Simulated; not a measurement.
Reactions of CH$_{5}$BFNO (`BNC(O)F`).

Isolated molecules relaxed with PBE0-D4/def2-TZVP; ΔE leaves out vibrations. CCSD(T)/CBS adds triple-zeta CCSD(T) − MP2 to the extrapolated MP2 energy (def2 sets, frozen cores). This one scheme is used for every species. Functionals use def2-TZVPP. B3LYP here is the variant with VWN-RPA as its local correlation; programs differ in this. def2 core potentials past Kr. For Te outer-core shells are correlated without core-valence functions, which leaves a few kJ/mol of doubt a bond. Scalar relativity is left out up to krypton. Each species was taken in one conformer, which may not be the lowest.

| reaction | CCSD(T)/CBS(def2) (eV) |
| --- | --- |
| `BNC(O)F` + isobutene → `BC(=C)C` + `CNC(O)F` | 1.72 |
| `BNC(O)F` + `CC1CC1` → `BC1CC1` + `CNC(O)F` | 1.55 |
| `BNC(O)F` + H₂Te → `OC(F)[TeH]` + `BN` | 0.12 |
| `BNC(O)F` + `C[CH2][Zn][CH3]` → `[BH2][Zn][CH2]C` + `CNC(O)F` | ? |

Fill in the missing values. (Best estimate.)

The calculation gave: `BNC(O)F` + `C[CH2][Zn][CH3]` → `[BH2][Zn][CH2]C` + `CNC(O)F`: +2.37 eV.

Largest T1 diagnostic: 0.013, for `BNC(O)F`.

Wall times of runs on species here: PBE0-D4/def2-TZVP vibrational analysis (8 runs), 1.5 s to 3.2 min each. They ran on 2 to 4 threads of various AMD EPYC and Arm Neoverse processors (where recorded), plus one NVIDIA H100 GPU for one of the runs. Some shared hosts and GPUs; development build.
